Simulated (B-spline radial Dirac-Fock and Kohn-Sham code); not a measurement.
Method: Dirac-Fock ΔSCF + Breit + QED. Computed with a radial finite-basis atomic code. Free atoms and ions in their tabulated ground configurations, energies from the vacuum level.

Problem. Order these levels by binding energy, lowest first.
A. Fm³⁺ 5p1/2
B. U⁷⁺ 5d3/2
C. Pr⁺ 4s
D. Th⁶⁺ 5p1/2
E. Gd⁺ 4p1/2
F. Np³⁺ 5p3/2

Solution. B (204.3 eV), F (246.9 eV), D (309.0 eV), C (322.2 eV), E (330.3 eV), A (410.7 eV).
